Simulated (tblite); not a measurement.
Species: C6H12N2OSi.
Numbering: `[CH2:1]=[C:2]1[SiH2:3][N:4]([CH3:5])[CH2:6][C@H:7]1[C:8]([NH2:9])=[O:10]` (hydrogens: H11, H12 on C1; H13, H14 on Si3; H15, H16, H17 on C5; H18, H19 on C6; H20 on C7; H21, H22 on N9)

Computed with GFN2-xTB (tblite), gas phase: L-BFGS steps from a force-field or distance-geometry start until the largest atomic force falls under 0.01 eV/Å.

The end geometry, which sets the zero of energy:
```
atom  x, y, z in Å
C1      0.6614    2.7289    0.1650
C2      0.1964    1.4917    0.1022
Si3    -1.1733    0.8150   -0.9915
N4     -1.0134   -0.7522   -0.2888
C5     -1.9227   -1.8477   -0.4774
C6     -0.3253   -0.7461    0.9890
C7      0.7192    0.3732    0.9724
C8      2.0525   -0.0700    0.3688
N9      1.9313   -0.8133   -0.7503
O10     3.1219    0.2392    0.8441
H11     1.4431    3.0152    0.8521
H12     0.2834    3.5034   -0.4813
H13    -2.4372    1.5369   -0.7866
H14    -0.8937    0.6738   -2.4242
H15    -1.3918   -2.8007   -0.3910
H16    -2.3623   -1.7770   -1.4693
H17    -2.7320   -1.8430    0.2624
H18    -1.0334   -0.5799    1.8140
H19     0.1455   -1.7231    1.1532
H20     0.9334    0.7272    1.9840
H21     1.0243   -1.0262   -1.1311
H22     2.7621   -1.1057   -1.2363
```

Question: These geometries come from the run, each turned onto the end geometry. Order them by energy, lowest first.
A.
```
atom  x, y, z in Å
C1      0.6226    2.7238    0.1980
C2      0.1923    1.4770    0.0975
Si3    -1.1485    0.7891   -1.0211
N4     -1.0203   -0.7679   -0.2930
C5     -1.9929   -1.8149   -0.4440
C6     -0.2951   -0.7809    0.9646
C7      0.7271    0.3599    0.9616
C8      2.0722   -0.0444    0.3554
N9      1.9805   -0.8169   -0.7473
O10     3.1331    0.3262    0.8059
H11     1.3798    3.0108    0.9112
H12     0.2464    3.4989   -0.4472
H13    -2.3985    1.5423   -0.8437
H14    -0.8280    0.6144   -2.4424
H15    -1.5320   -2.7926   -0.2759
H16    -2.3977   -1.7830   -1.4539
H17    -2.8234   -1.7022    0.2632
H18    -0.9853   -0.6633    1.8131
H19     0.2067   -1.7511    1.0730
H20     0.9348    0.7099    1.9768
H21     1.0863   -1.0632   -1.1373
H22     2.8292   -1.0523   -1.2351
```
B.
```
atom  x, y, z in Å
C1      0.6398    2.7190    0.1883
C2      0.1927    1.4768    0.1087
Si3    -1.1451    0.7951   -1.0127
N4     -1.0211   -0.7649   -0.2862
C5     -1.9772   -1.8243   -0.4450
C6     -0.3066   -0.7781    0.9770
C7      0.7206    0.3556    0.9697
C8      2.0589   -0.0422    0.3511
N9      1.9598   -0.8055   -0.7571
O10     3.1208    0.3171    0.8075
H11     1.4017    3.0070    0.8956
H12     0.2656    3.4948   -0.4588
H13    -2.4049    1.5371   -0.8624
H14    -0.8055    0.6387   -2.4318
H15    -1.4932   -2.7944   -0.3020
H16    -2.3906   -1.7797   -1.4493
H17    -2.8044   -1.7471    0.2710
H18    -0.9991   -0.6479    1.8210
H19     0.1834   -1.7511    1.1094
H20     0.9299    0.7062    1.9826
H21     1.0631   -1.0523   -1.1401
H22     2.8007   -1.0405   -1.2570
```
C.
```
atom  x, y, z in Å
C1      0.6536    2.7213    0.1852
C2      0.1930    1.4830    0.1129
Si3    -1.1482    0.7977   -1.0102
N4     -1.0151   -0.7647   -0.2907
C5     -1.9604   -1.8344   -0.4538
C6     -0.3148   -0.7659    0.9812
C7      0.7216    0.3605    0.9746
C8      2.0588   -0.0497    0.3582
N9      1.9442   -0.8011   -0.7557
O10     3.1250    0.2989    0.8136
H11     1.4293    3.0052    0.8799
H12     0.2741    3.4981   -0.4567
H13    -2.4182    1.5168   -0.8601
H14    -0.8199    0.6480   -2.4324
H15    -1.4623   -2.8011   -0.3341
H16    -2.3907   -1.7817   -1.4510
H17    -2.7769   -1.7801    0.2772
H18    -1.0178   -0.6152    1.8137
H19     0.1626   -1.7425    1.1298
H20     0.9356    0.7034    1.9899
H21     1.0385   -1.0295   -1.1300
H22     2.7775   -1.0476   -1.2622
```
D.
```
atom  x, y, z in Å
C1      0.6082    2.7300    0.2073
C2      0.2029    1.4761    0.0840
Si3    -1.1441    0.7884   -1.0302
N4     -1.0109   -0.7739   -0.3102
C5     -2.0130   -1.7964   -0.4372
C6     -0.2741   -0.7946    0.9399
C7      0.7395    0.3550    0.9428
C8      2.0949   -0.0377    0.3547
N9      2.0172   -0.8326   -0.7336
O10     3.1428    0.3473    0.8228
H11     1.3534    3.0305    0.9278
H12     0.2108    3.5103   -0.4183
H13    -2.3940    1.5338   -0.8401
H14    -0.8905    0.6006   -2.4616
H15    -1.5854   -2.7820   -0.2347
H16    -2.4038   -1.7817   -1.4522
H17    -2.8517   -1.6437    0.2536
H18    -0.9575   -0.6835    1.7941
H19     0.2293   -1.7659    1.0501
H20     0.9287    0.7008    1.9630
H21     1.1228   -1.0698   -1.1294
H22     2.8637   -1.0915   -1.2132
```
E.
```
atom  x, y, z in Å
C1      0.5659    2.7358    0.2160
C2      0.1960    1.4720    0.0814
Si3    -1.1615    0.7939   -1.0281
N4     -0.9713   -0.8049   -0.3828
C5     -2.0386   -1.7728   -0.4166
C6     -0.2650   -0.7993    0.8878
C7      0.7570    0.3390    0.9029
C8      2.1189   -0.0598    0.3455
N9      2.0913   -0.8526   -0.7438
O10     3.1506    0.3261    0.8515
H11     1.3267    3.0448    0.9150
H12     0.1048    3.4998   -0.3868
H13    -2.4714    1.4100   -0.7745
H14    -0.8593    0.7742   -2.4611
H15    -1.6692   -2.7649   -0.1396
H16    -2.4419   -1.8017   -1.4257
H17    -2.8533   -1.5139    0.2756
H18    -0.9739   -0.6327    1.7146
H19     0.2276   -1.7727    1.0293
H20     0.9566    0.6819    1.9210
H21     1.2263   -1.1440   -1.1677
H22     2.9728   -1.1385   -1.1343
```

Answer: C (0.003 eV), B (0.006 eV), A (0.010 eV), D (0.019 eV), E (0.068 eV).

In the order of the answer:

| step | E above end (eV) | largest force (eV/Å) | rms force component (eV/Å) | rms distance from end (Å) | rms bond change (Å) | bond most changed (Å) |
| --- | --- | --- | --- | --- | --- | --- |
| 51 | 0.003 | 0.04 | 0.010 | 0.047 | 0.001 | Si3–H13 -0.003 |
| 38 | 0.006 | 0.06 | 0.018 | 0.065 | 0.001 | C2–Si3 -0.005 |
| 33 | 0.010 | 0.08 | 0.025 | 0.082 | 0.001 | C2–Si3 -0.002 |
| 25 | 0.019 | 0.06 | 0.022 | 0.110 | 0.001 | C6–H19 +0.003 |
| 10 | 0.068 | 0.18 | 0.062 | 0.170 | 0.003 | Si3–N4 +0.010 |

The cost below is that of the whole relaxation. Hardware: one thread, Arm Neoverse N1 (aarch64), no GPU (shared host). Cost: 1.2 s of wall time.
